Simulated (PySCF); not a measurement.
## How exact exchange moves a shielding

Molecule: `Cl[SiH2]C#[C][GeH3]`, C₂H₅ClGeSi.

Geometry:
```
atom   x (Å)   y (Å)   z (Å)
 Cl1   6.003   2.788   0.209
 Si2   5.317   0.939   0.824
  C3   3.493   0.962   0.871
  C4   2.269   0.990   0.900
 Ge5   0.365   1.060   0.941
  H6   5.786  -0.085  -0.146
  H7   5.854   0.666   2.184
  H8  -0.174  -0.375   0.875
  H9  -0.113   1.872  -0.270
 H10  -0.067   1.736   2.249
```

GIAO shieldings (ppm, equivalent atoms averaged) in PySCF 2.14.0 with density-fitted response routines on the PBE0-D3(BJ)/def2-SVP geometry, basis pcSseg-2, gas phase, non-relativistic:

```tsv
functional	exact exchange (%)	σ(Cl1)	σ(Si2)	σ(Ge5)
BLYP	0	936.5	364.9	1537.4
BP86	0	947.5	373.1	1550.5
PBE	0	947.9	374.3	1562.1
PBE0	25	968.6	389.2	1608.2
mPW1PW91	25	967.7	388.0	1600.6
BHandHLYP	50	974.5	395.7	1632.9
HF	100	1003.5	431.9	1725.4
```

(1) Fit each shielding as a line in the percentage of exact exchange.

(2) What does the line predict for B3LYP (20 %), and what does the run give?

Results:

(1) σ(Cl1) = 946.9 + 0.59 x (rms 5.4 ppm); σ(Si2) = 371.2 + 0.59 x (rms 3.7 ppm); σ(Ge5) = 1553.0 + 1.73 x (rms 8.8 ppm). The functionals also differ in their semilocal parts, which the line can't hold; Hartree–Fock has no correlation at all.

(2) σ(Cl1): 958.7 predicted, 954.1 computed; σ(Si2): 383.0 predicted, 376.8 computed; σ(Ge5): 1587.6 predicted, 1575.7 computed ppm.

Cost: 8 timed runs behind this (inputs of 10 atoms) took 29 to 44 s of wall time each (median 41 s), on one thread of Arm Neoverse V2. Of these: HF/pcSseg-2 NMR shielding, 29 s; B3LYP/pcSseg-2 NMR shielding, 40 s; mPW1PW91/pcSseg-2 NMR shielding, 41 s; PBE/pcSseg-2 NMR shielding, 41 s; BLYP/pcSseg-2 NMR shielding, 43 s; BP86/pcSseg-2 NMR shielding, 44 s. This isn't a like-for-like benchmark. The hosts were shared with other jobs.
